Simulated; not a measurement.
**Cost against result**

Saddle point of CH7GaN2, closed shell (CH₇GaN₂ ([CH3][Ga]([NH2])[NH2]) → CH₄GaN ([CH3][Ga][NH]) + NH₃ (still joined by a long Ga–N bond); bonds formed: N2–H4; bonds broken: N3–H4; bonds weakened to dative contacts: Ga1–N2), PBE0-D4/def2-TZVP structure:

```tsv
atom	x (Å)	y (Å)	z (Å)
Ga1	-0.4090	0.0880	-0.1776
N2	1.4974	-0.5647	-0.4988
N3	-0.4319	-0.2695	-1.9051
H4	0.8679	-0.5976	-1.5702
C5	-1.0260	0.6480	1.5786
H6	2.2778	0.0784	-0.4654
H7	1.8060	-1.4594	-0.1409
H8	-1.1653	-0.1898	-2.5932
H9	-2.0692	0.9630	1.5459
H10	-0.4183	1.4800	1.9391
H11	-0.9294	-0.1763	2.2877
```

Barriers are electronic and count from the start structure reached by relaxing down the imaginary mode.

Basis: as named in each row; cores frozen in the correlated methods. Filled d shells of the heavier atoms are correlated. The def2 sets are not built for correlating such inner shells, so the correlated values are less sure here. B3LYP uses VWN-RPA correlation. Extrapolation: Hartree–Fock as exp(−7.88 √X), correlation as X^−2.97.

Times are rough, for one single point on 4 threads of a shared host (Arm Neoverse V2).

The estimate by CCSD(T) at an estimated basis limit (MP2 extrapolated from triple and quadruple zeta, plus CCSD(T) − MP2 in triple zeta) is 214.0 kJ/mol.

```
      method       basis  time (s)  barrier (kJ/mol)  method less estimate
          HF      STO-3G   under 1             274.4                  60.4
       SPW92    def2-SVP   under 1             148.8                 -65.2
      PBE-D4      STO-3G   under 1              93.0                -121.0
      PBE-D4    def2-SVP   under 1             164.2                 -49.8
    B3LYP-D4       6-31G   under 1             203.9                 -10.1
       SPW92  def2-TZVPP         1             162.7                 -51.3
     PBE0-D4    def2-SVP         1             192.7                 -21.3
      PBE-D4  def2-TZVPP         2             177.8                 -36.2
     BLYP-D4  def2-TZVPP         2             187.0                 -27.0
    BHLYP-D4  def2-TZVPP         2             236.6                  22.6
    B3LYP-D4  def2-TZVPP         2             207.5                  -6.5
     PBE0-D4  def2-TZVPP         2             203.6                 -10.4
CAM-B3LYP-D4  def2-TZVPP         2             218.7                   4.7
   r2SCAN-D4  def2-TZVPP         3             197.1                 -16.9
  r2SCAN0-D4  def2-TZVPP         4             215.1                   1.1
      B2PLYP  def2-TZVPP         4             207.6                  -6.4
     wB97M-V    def2-SVP         4             204.0                 -10.0
    PBE-QIDH  def2-TZVPP         4             214.8                   0.8
     wB97X-V  def2-TZVPP         6             222.3                   8.3
  RPA on PBE  def2-TZVPP         6             204.9                  -9.1
     CCSD(T)    def2-SVP         6             204.3                  -9.7
     wB97M-V  def2-TZVPP         6             216.2                   2.2
      B97M-V  def2-TZVPP         7             208.4                  -5.6
         MP2  def2-QZVPP        19             206.3                  -7.7
     CCSD(T)  def2-TZVPP       130             211.5                  -2.5
```

All methods are single points on the PBE0-D4 structures.

No T1 diagnostic of these runs exceeds 0.018.

Labels in which every atom is bracketed show which atoms are joined, not bond orders.
